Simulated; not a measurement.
Numerical settings for the curium ion Cm+, [Rn] 5f7 7s2. Calculated with a radial shooting solver on a logarithmic mesh with Libxc functionals: Dirac Kohn-Sham, LDA (Slater exchange, Perdew-Wang correlation), spin-unpolarised, spherical densities, finite nucleus; open shells fill j = l - 1/2 first; Fermi nuclear charge, rms radius 5.8153 fm. The defaults (mesh step 0.008 in ln r, mesh end at 40 bohr or more with all orbitals vanishing there, Anderson mixing 0.5 over 9 steps, residual threshold near 1e-9 with the energy settled to 1e-9 hartree or 1e-11 of itself, here a cap of 99 iterations) give E = -31323.938 hartree and 7s1/2 at -10.730 eV in 15 iterations. Run on one thread of a shared host, so times are rough (Arm Neoverse V2): 0.2 s of CPU time, 0.2 s wall, 15 iterations on 2398 mesh points. Changes against that run (0 stands for a change within the tolerance of the run):

setting                    iterations         converged  E (mhartree)  e(7s1/2) (meV)  CPU (s)
mesh step in ln r 0.05             15               yes        +0.644         +0.0149     0.04
mesh step in ln r 0.003            15               yes             0               0      0.5
mesh step in ln r 0.012            15               yes             0               0     0.14
mesh end (bohr) 2                  13  level above zero     +2.57e+04       +2.07e+05     0.14
mesh end (bohr) 400                15               yes             0               0      0.2
residual threshold 1e-13           26               yes             0               0     0.26
residual threshold 0.01            10               yes             0          +0.369     0.15
mixing 0.01                        27               yes             0               0     0.34
linear mixing, mixing 0.2          88               yes             0               0     0.77
linear mixing, mixing 1            99                no     +5.49e+05       -7.33e+05      4.7
mixing history 20                  19               yes             0               0     0.23
iteration cap 5                     5                no         +7.53            +128     0.09

Settled on a wrong energy, with an occupied level pushed above zero by the early mesh end: mesh end (bohr) 2 (+25.7 hartree). Apart from these: no run marked as converged misses the energy by more than 1 mhartree. A mesh that ends early acts as a hard wall.
